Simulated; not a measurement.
Born–Oppenheimer molecular dynamics of ClH7OSi3 (12 atoms, charge 0, multiplicity 1). It starts at the highest image of a converged band. Of that band: Neighbouring images differ by up to 2.9 eV, so the band resolves the path poorly. A vibrational analysis at the climbing image gives one clearly imaginary mode, 1250i cm⁻¹: a first-order saddle point.

Theory: RKS B3LYP-D4/STO-3G.

```json
{"ensemble": "NVE (velocity Verlet)", "time step": "0.5 fs", "steps asked": "200", "starting velocities drawn for": "300 K", "seed": "8975"}
```

First frame:

```xyz
12
Properties=species:S:1:pos:R:3
O -1.433 2.179 1.517
Si -1.046 0.309 1.330
Si 0.010 0.157 -0.691
Si 1.342 -1.665 -0.820
Cl 2.360 -1.745 -2.680
H -1.809 2.442 0.595
H 0.067 0.266 2.278
H -2.282 1.195 1.776
H 0.823 1.328 -0.955
H -0.937 0.079 -1.782
H 0.605 -2.908 -0.727
H 2.378 -1.692 0.192
```

**Question.** How far do the bonds stretch over the last three quarters of this one trajectory? (Pairs bonded in most of those frames.)

**Answer.** 
```tsv
bond	mean (Å)	spread (Å)	shortest	longest
O1–Si2	2.067	0.142	1.85	2.26
O1–H6	1.033	0.036	0.96	1.11
O1–H8	1.036	0.039	0.95	1.11
Si2–Si3	2.338	0.063	2.23	2.42
Si2–H7	1.493	0.010	1.47	1.51
Si3–Si4	2.275	0.056	2.20	2.36
Si3–H9	1.454	0.016	1.43	1.48
Si3–H10	1.451	0.021	1.42	1.48
Si4–Cl5	2.130	0.023	2.09	2.16
Si4–H11	1.450	0.002	1.45	1.45
Si4–H12	1.450	0.008	1.44	1.46
```

Pairs bonded in part of these frames only: O1–Si2 77 %.

Mean temperature of the second half: 561 K. The conserved energy stayed within 0.22 meV per atom of its start (net change 0.047 meV per atom), so the integration is sound. The kinetic energy rose, since the run started high on the potential surface and went downhill. A run of 0.1 ps of so small a system gives no equilibrium averages. The orbitals stay closed-shell, which can raise the energy where a bond breaks towards radicals; this wasn't checked here. Limits of this set-up: minimal basis.

Run time: 12 min on 1 thread of Intel(R) Xeon(R) Processor @ 2.70GHz, with other jobs on the host, peak memory 0.14 GiB.
